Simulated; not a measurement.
All values below come from frozen-core CCSD(T)/def2-SVP // PBE0-D3(BJ)/def2-SVP. The restricted HF reference is unstable towards unrestricted orbitals.

Input:
```yaml
crystal:
  periodic: [false, false, false]
  atoms:
    - { symbol: O, position_ang: [1.366744, -2.581837, 0.507467] }
    - { symbol: C, position_ang: [1.620095, -1.435575, 0.23539] }
    - { symbol: C, position_ang: [0.666932, -0.284144, 0.027086] }
    - { symbol: C, position_ang: [-0.683034, -0.227702, 0.088794] }
    - { symbol: O, position_ang: [-1.306781, 0.961088, -0.144315] }
    - { symbol: C, position_ang: [-2.652857, 0.766741, -0.028168] }
    - { symbol: C, position_ang: [-3.615491, 1.750129, -0.19743] }
    - { symbol: C, position_ang: [-4.94347, 1.351125, -0.035957] }
    - { symbol: C, position_ang: [-5.289946, 0.028673, 0.280356] }
    - { symbol: C, position_ang: [-4.302935, -0.939134, 0.44499] }
    - { symbol: C, position_ang: [-2.974411, -0.550745, 0.285771] }
    - { symbol: C, position_ang: [-1.705985, -1.297054, 0.385039] }
    - { symbol: O, position_ang: [-1.525254, -2.46137, 0.637693] }
    - { symbol: O, position_ang: [1.363658, 0.849235, -0.267269] }
    - { symbol: C, position_ang: [2.694039, 0.543846, -0.269679] }
    - { symbol: C, position_ang: [3.71589, 1.444576, -0.528273] }
    - { symbol: C, position_ang: [5.015374, 0.936504, -0.483443] }
    - { symbol: C, position_ang: [5.277945, -0.41101, -0.1932] }
    - { symbol: C, position_ang: [4.232753, -1.294273, 0.062472] }
    - { symbol: C, position_ang: [2.932062, -0.796689, 0.020206] }
    - { symbol: H, position_ang: [-3.340981, 2.776703, -0.443014] }
    - { symbol: H, position_ang: [-5.73564, 2.093461, -0.160219] }
    - { symbol: H, position_ang: [-6.342371, -0.237258, 0.397011] }
    - { symbol: H, position_ang: [-4.542479, -1.975935, 0.691141] }
    - { symbol: H, position_ang: [3.506521, 2.490941, -0.753676] }
    - { symbol: H, position_ang: [5.852074, 1.611015, -0.680941] }
    - { symbol: H, position_ang: [6.310945, -0.76351, -0.169134] }
    - { symbol: H, position_ang: [4.406603, -2.347999, 0.291304] }
basis:
  gaussian: { orbitals: def2-SVP }
correlation:
  method: ccsd_t
```

Output:

```
Functional definition: HF
3263 factors; integrals over basis functions are off by at most 1.5e-3 eV
mean field evaluation 1: about -24730.0642 eV, gradient 6.8e1 eV
mean field evaluation 2: about -24730.5936 eV, gradient 6.8e1 eV
mean field evaluation 4: about -24742.4160 eV, gradient 1.0e1 eV
mean field evaluation 8: about -24742.7845 eV, gradient 8.6e-1 eV
mean field evaluation 16: about -24742.7911 eV, gradient 3.4e-6 eV
mean field evaluation 32: about -24741.4154 eV, gradient 1.9e1 eV
mean field evaluation 64: about -24733.9392 eV, gradient 1.5e-3 eV
mean field -24742.79110709 eV, -909.2808019195 hartree, gradient 3.4e-6 eV, S^2 0.000000; 1 other end points of the search recorded, 0 dependent functions left out; unrestricted orbitals would lower it
20 core orbitals not correlated
reference -24742.79110709 eV, -909.2808019195 hartree; 48, 48 occupied and 252, 252 virtual orbitals, 3263 factors
second order -74.51790450 eV of doubles, -0.00000000 eV of singles
cycle   1  -73.45391876 eV  change     1.1e0 eV  update   2.4e-1
cycle   2  -75.60729093 eV  change    -2.2e0 eV  update   8.1e-2
cycle   3  -76.18673700 eV  change   -5.8e-1 eV  update   4.2e-2
cycle   4  -76.19701220 eV  change   -1.0e-2 eV  update   1.3e-2
cycle   5  -76.18569124 eV  change    1.1e-2 eV  update   8.1e-3
cycle   6  -76.19044808 eV  change   -4.8e-3 eV  update   3.1e-3
cycle   7  -76.19089868 eV  change   -4.5e-4 eV  update   1.7e-3
cycle   8  -76.18953941 eV  change    1.4e-3 eV  update   7.6e-4
cycle   9  -76.18950486 eV  change    3.5e-5 eV  update   3.1e-4
cycle  10  -76.18991515 eV  change   -4.1e-4 eV  update   1.3e-4
cycle  11  -76.18965204 eV  change    2.6e-4 eV  update   5.6e-5
cycle  12  -76.18966409 eV  change   -1.2e-5 eV  update   2.5e-5
perturbative correction -3.45090810 eV, -0.1268185335 hartree
Total energy: -24822.43167928 eV, -912.2075389651 hartree
```

Cost: very roughly 5 core-hours.
